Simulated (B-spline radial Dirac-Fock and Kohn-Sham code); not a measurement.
**Kohn-Sham estimates against Dirac-Fock for the levels of Po⁷⁺**

System: the Po⁷⁺ ion, configuration [Xe] 4f14 5d9.

The density-functional columns are spherical, spin-unpolarised Dirac-Kohn-Sham results without Breit or QED terms: −ε is minus the orbital energy of the initial state and ΔSCF the difference of two total energies. The reference in the last column comes from Dirac-Fock ΔSCF + Breit + QED. All numbers are from a radial atomic solver, in eV; a selection of levels is shown. For the 1s level of heavy atoms much of the gap between ΔSCF and the reference is the Breit and QED part, -536.4 eV here; for other levels the error of the functional can be larger.

| level | PBE −ε | PBE ΔSCF | LDA −ε | LDA ΔSCF | Dirac-Fock |
| --- | --- | --- | --- | --- | --- |
| K (1s) | 93128.1 | 93800.6 | 93056.6 | 93726.7 | 93199.5 |
| L1 (2s) | 16869.5 | 16998.0 | 16858.6 | 16987.5 | 17038.3 |
| L2 (2p1/2) | 16227.5 | 16393.9 | 16222.4 | 16388.9 | 16342.2 |
| L3 (2p3/2) | 13771.3 | 13907.7 | 13768.7 | 13905.3 | 13914.0 |
| M1 (3s) | 4163.3 | 4204.1 | 4160.5 | 4201.4 | 4264.7 |
| M2 (3p1/2) | 3870.9 | 3914.8 | 3869.8 | 3913.9 | 3953.0 |
| M3 (3p3/2) | 3319.0 | 3358.1 | 3318.6 | 3357.9 | 3402.0 |
| M4 (3d3/2) | 2838.4 | 2885.0 | 2838.7 | 2885.4 | 2898.8 |
| N1 (4s) | 1038.3 | 1058.7 | 1036.9 | 1057.4 | 1097.8 |
| N2 (4p1/2) | 910.2 | 930.6 | 909.6 | 930.1 | 961.3 |
| N3 (4p3/2) | 773.2 | 792.4 | 772.5 | 791.8 | 823.6 |
| N4 (4d3/2) | 564.4 | 583.5 | 564.4 | 583.6 | 602.0 |
| N6 (4f5/2) | 267.3 | 286.0 | 267.8 | 286.5 | 285.8 |
| N7 (4f7/2) | 261.3 | 279.8 | 261.8 | 280.4 | 280.0 |
| O1 (5s) | 261.0 | 273.0 | 261.4 | 273.4 | 282.9 |
| O2 (5p1/2) | 215.5 | 227.1 | 216.0 | 227.6 | 232.6 |
| O3 (5p3/2) | 187.8 | 198.7 | 187.9 | 198.8 | 204.9 |
| O4,5 (5d) | 119.8 | 129.4 | 120.0 | 129.6 | 128.2 |

Problem. Order the estimates of the K (1s) level by their distance from the Dirac-Fock value, nearest first.
A. LDA ΔSCF
B. PBE −ε
C. PBE ΔSCF
D. LDA −ε

Solution. B (71.4 eV), D (142.9 eV), A (527.2 eV), C (601.1 eV).

An eigenvalue near the reference for a deep level is a cancellation of errors: it lacks relaxation, carries self-interaction and omits Breit and QED terms.

Values without a named source are computed, but for edge energies of neutral atoms, which are taken from tables.

Cost: one of the runs behind this took 12 s of wall time on one thread of Arm Neoverse V1. The host was shared with other jobs, which can slow a run.
